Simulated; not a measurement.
Input (X2C-CCSD(T)/cc-pVTZ-DK):

Input:
```yaml
crystal:
  periodic: [false, false, false]
  atoms:
    - {symbol: Si, position_ang: [-0.11279078, -0.04753227, 0.67989811]}
    - {symbol: O, position_ang: [0.43321028, -1.25423642, -0.49036843]}
    - {symbol: H, position_ang: [1.18036507, -0.89573951, -0.98392959]}
    - {symbol: O, position_ang: [-0.28070294, 1.31850603, -0.42893945]}
    - {symbol: H, position_ang: [-0.82135288, 1.04703434, -1.18018088]}
basis:
  gaussian:
    orbitals: cc-pVTZ-DK
total_charge: -1
magnetization: {spin_polarized: true, initial_magnetization: 1}
correlation: {method: ccsd_t, electrons: outside_noble_gas}
```

Output:

```
Functional definition: HF
integrals: 0.31 GiB planned
731 factors; integrals over basis functions are off by at most 6.6e-4 eV
mean field: 0.33 GiB planned
mean field evaluation 1: about -11988.6760 eV, gradient 1.5e1 eV
mean field evaluation 2: about -11988.6900 eV, gradient 1.5e1 eV
mean field evaluation 4: about -11990.0062 eV, gradient 2.5e0 eV
mean field evaluation 8: about -11990.0705 eV, gradient 1.5e-1 eV
mean field evaluation 16: about -11990.0371 eV, gradient 8.3e-1 eV
mean field evaluation 32: about -11987.0357 eV, gradient 2.5e-3 eV
mean field evaluation 64: about -11987.0357 eV, gradient 2.3e-3 eV
mean field -11990.07122906 eV, -440.6269905057 hartree, gradient 4.6e-6 eV, S^2 0.790518; 2 other end points of the search recorded, 0 dependent functions left out
determinant -11990.07122906 eV, -440.6269905057 hartree, with singles and doubles -12006.75720485 eV, -441.2401888058 hartree
determinant -11987.24562144 eV, -440.5231513409 hartree, with singles and doubles -12004.29740476 eV, -441.1497928200 hartree
determinant -11987.03569706 eV, -440.5154367625 hartree, with singles and doubles -12004.18307548 eV, -441.1455912965 hartree
7 core orbitals not correlated
reference -11990.07122906 eV, -440.6269905057 hartree; 10, 9 occupied and 105, 106 virtual orbitals, 731 factors
second order -16.21549165 eV of doubles, -0.00000000 eV of singles
coupled cluster: 0.81 GiB planned
cycle   1  -16.58206160 eV  change    -1.4e0 eV  update   2.5e-2
cycle   2  -16.62261956 eV  change   -4.1e-2 eV  update   5.5e-3
cycle   3  -16.62065767 eV  change    2.0e-3 eV  update   3.0e-3
cycle   4  -16.62101428 eV  change   -3.6e-4 eV  update   1.3e-3
cycle   5  -16.62157560 eV  change   -5.6e-4 eV  update   6.7e-4
cycle   6  -16.62174202 eV  change   -1.7e-4 eV  update   2.9e-4
cycle   7  -16.62188162 eV  change   -1.4e-4 eV  update   1.6e-4
cycle   8  -16.62195529 eV  change   -7.4e-5 eV  update   9.0e-5
cycle   9  -16.62188720 eV  change    6.8e-5 eV  update   4.5e-5
cycle  10  -16.62187638 eV  change    1.1e-5 eV  update   1.9e-5
perturbative correction -0.62777729 eV, -0.0230703899 hartree
Total energy: -12007.32088272 eV, -441.2609035857 hartree
Relativity: scalar
```
